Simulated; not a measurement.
## Molecular dynamics of BBrFH$_{3}$

input.yaml

```yaml
crystal:
  periodic: [false, false, false]
  atoms:
    - { symbol: B, position_ang: [0.024952, 0.156318, 0.111913] }
    - { symbol: H, position_ang: [0.019653, -0.202269, 1.374745] }
    - { symbol: F, position_ang: [1.180337, -0.120533, -0.477319] }
    - { symbol: H, position_ang: [-1.046037, -0.019845, -0.391755] }
    - { symbol: Br, position_ang: [0.002226, 2.408527, 0.698581] }
    - { symbol: H, position_ang: [0.077368, 0.862503, 1.408036] }
basis:
  gaussian: { orbitals: def2-SVP }
hamiltonian:
  xc: b3lyp
  dispersion: d4
md:
  timestep: 0.5
  n_steps: 200
  ensemble: nve
  temperature: 300.0
  initial_velocities: maxwell_boltzmann
  seed: 6902
```

Command:

```bash
$ dft run input.yaml --threads 1 --pin off --max-ram 2048MiB --backend cpu --events-out ev --progress --plain --runs-dir out
```

It starts at the highest image of a converged band, a first-order saddle point between two minima.

Output, in part (step lines, the closing report, with atoms numbered from 0):

```
md step     0: t =     0.00 fs  T =   300.0 K  F+E_penalty+E_count = -73478.58026450 eV  E_kin = 0.155112 eV  conserved = -73478.42515251 eV  (23 SCF iters)
[... lines left out ...]
Total energy: -73479.02473266 eV, -2700.3043530535 hartree
Atom 0 at     0.253186    -1.505949    -0.453886 Å, force     0.187443    -0.210830     0.977011 eV/Å
Atom 1 at     0.128496    -2.042499     0.681581 Å, force     0.271585     0.614949    -0.937987 eV/Å
Atom 2 at     1.181471    -0.582953    -0.662094 Å, force    -0.250377    -0.294522     0.270883 eV/Å
Atom 3 at    -0.440347    -1.805415    -1.376211 Å, force    -0.218836    -0.078384    -0.299039 eV/Å
Atom 4 at    -0.032390     2.747347     0.851579 Å, force    -0.320962     1.456378    -0.365929 eV/Å
Atom 5 at    -0.362210     4.172086     0.507819 Å, force     0.331147    -1.487591     0.355061 eV/Å
Dipole moment:    -0.126364     0.137065    -0.041168 e Å
```

The steps, from the saved trajectory:

```csv
time (fs),T (K),potential energy less start (eV),conserved less start (meV/atom)
0,300,0.000,0.00
3,186,0.059,0.09
6,179,0.063,0.06
9,246,0.028,0.08
12,389,-0.046,0.01
15,415,-0.059,0.09
18,622,-0.167,0.01
21,730,-0.222,0.03
24,815,-0.266,0.08
27,1029,-0.377,-0.03
30,1043,-0.384,0.08
33,1214,-0.473,-0.05
36,1150,-0.439,0.09
39,1314,-0.524,-0.01
42,1340,-0.537,0.05
45,1391,-0.564,-0.01
48,1332,-0.534,0.04
51,1310,-0.522,0.06
54,1395,-0.566,-0.03
57,1312,-0.523,0.08
60,1356,-0.546,-0.04
63,1198,-0.464,0.11
66,1345,-0.541,-0.06
69,1209,-0.469,0.13
72,1341,-0.539,-0.09
75,1161,-0.444,0.12
78,1285,-0.509,-0.03
81,1191,-0.460,0.09
84,1281,-0.507,-0.06
87,1181,-0.455,0.07
90,1218,-0.475,0.03
93,1237,-0.484,0.00
96,1200,-0.465,0.04
99,1223,-0.477,0.01
```

The run went to its last step. The conserved energy stayed within 0.14 meV per atom of its start (net change 0.083 meV per atom), so the integration is sound. The kinetic energy rose, since the run started high on the potential surface and went downhill. It ends in pieces (BFH2 + BrH), so much of that is their flight and rotation, not heat. A run of 0.1 ps of so small a system gives no equilibrium averages. The orbitals stay closed-shell, which can raise the energy where a bond breaks towards radicals; this wasn't checked here.

Between its relaxed ends the band would form B1–Br5, H2–H6 and break B1–H2, Br5–H6. These pairs go: B1–Br5 2.33 → 4.46 Å, H2–H6 1.07 → 6.24 Å, B1–H2 1.31 → 1.26 Å, Br5–H6 1.70 → 1.50 Å. In the last frame they stand as before the step (other bonds may differ from the relaxed reactants and products). It ends as BFH2 + BrH. Pairs count as bonded within 1.25 times the sum of covalent radii (0.12 Å more for H–H).

Last frame:

```xyz
6
Properties=species:S:1:pos:R:3
B 0.253 -1.506 -0.454
H 0.129 -2.042 0.682
F 1.181 -0.583 -0.662
H -0.440 -1.805 -1.376
Br -0.032 2.747 0.852
H -0.362 4.172 0.508
```

The run took 9.6 min on 1 thread of Intel(R) Xeon(R) Platinum 8259CL CPU @ 2.50GHz (Skylake/Cascade Lake), on a shared host, peak memory 0.16 GiB.
